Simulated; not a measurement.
Values are calculated unless marked as measured or tabulated.
Task: Neutral lawrencium: order these configurations by energy. Level of theory: scalar-relativistic Kohn-Sham, PBEsol, spin-polarised, spherical densities, finite nucleus; Fermi nuclear charge, rms radius of each element as measured or else 0.836 A^(1/3) + 0.57 fm (a radial shooting solver on a logarithmic mesh with Libxc functionals). Open shells are filled with parallel spins first. [Rn] 5f14 6d1 7s1 7p1; [Rn] 5f14 6d1 7s2; [Rn] 5f14 6d2 7s1; [Rn] 5f14 7s1 7p2; [Rn] 5f14 7s2 7p1.

Result: From the lowest, in eV above it: [Rn] 5f14 6d1 7s2 0.000; [Rn] 5f14 7s2 7p1 0.629; [Rn] 5f14 6d2 7s1 2.825; [Rn] 5f14 6d1 7s1 7p1 3.355; [Rn] 5f14 7s1 7p2 4.548.

Timing: 5 timed runs behind this needed 0.94 to 12 s of wall time each (median 1.1 s), on one thread (processor not recorded).
